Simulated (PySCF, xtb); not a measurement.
C2H6BNO2, SMILES C(OB(N)O)=C. The values are those of a single conformer.

Harmonic wavenumbers (cm⁻¹) from xtb 6.7.1 with GFN2-xTB at its own minimum, in rising order: 87, 149, 167, 349, 364, 369, 464, 473, 529, 569, 676, 782, 829, 831, 943, 994, 1003, 1171, 1274, 1306, 1334, 1388, 1525, 1695, 3016, 3122, 3159, 3528, 3570, 3662.

**Question.** What does PBE0-D3(BJ)/def2-SVP (PySCF 2.14.0) give at its own minimum? (An estimate is asked for; the answer gives what the named calculation found.)

**Answer.** 85, 126, 198, 315, 391, 412, 422, 544, 573, 653, 729, 819, 866, 880, 984, 1011, 1015, 1261, 1339, 1412, 1436, 1459, 1599, 1727, 3178, 3191, 3293, 3648, 3759, 3958. Paired by order, the mean absolute difference is 72 cm⁻¹ and the zero-point energies are 56.2 and 59.0 kcal/mol.
